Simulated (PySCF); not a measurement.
## Md⁸⁹⁺: ionisation energy

Md⁸⁹⁺ [Ne] 3s2 → Md⁹⁰⁺ [Ne] 3s1 [3s1/2^1, M_J = 1/2], as a difference of total energies. Calculation: PySCF 2.14, in an uncontracted even-tempered set (17 s from 41 bohr⁻², ratio 2.4; 15 p from 53 bohr⁻², ratio 2.4; 4 d from 170 bohr⁻², ratio 2.6; 4 f from 250 bohr⁻², ratio 2.6); the two-component X2C-1e Hamiltonian. Correlated levels: 1s2 frozen; the 50 highest virtual spinors dropped. "Screened" scales the spin-orbit matrix elements by Boettger's factors to mimic the two-electron term; Breit and QED terms are absent.

```
                    method  ionisation energy (eV)
           GHF (spin-free)                 15257.8
          GMP2 (spin-free)                 15260.7
 GHF (screened spin-orbit)                 15252.7
GMP2 (screened spin-orbit)                 15256.9
```

Task: How much does correlation contribute at GMP2 (screened spin-orbit)?

Result: 15256.9 − (15252.7) = 4.2 eV, measured against GHF (screened spin-orbit).

Breit and QED terms and the two-electron picture change are absent.

For comparison: 15200 ± 300 eV (theoretical estimate listed by NIST; NIST Atomic Spectra Database, ionization energies).
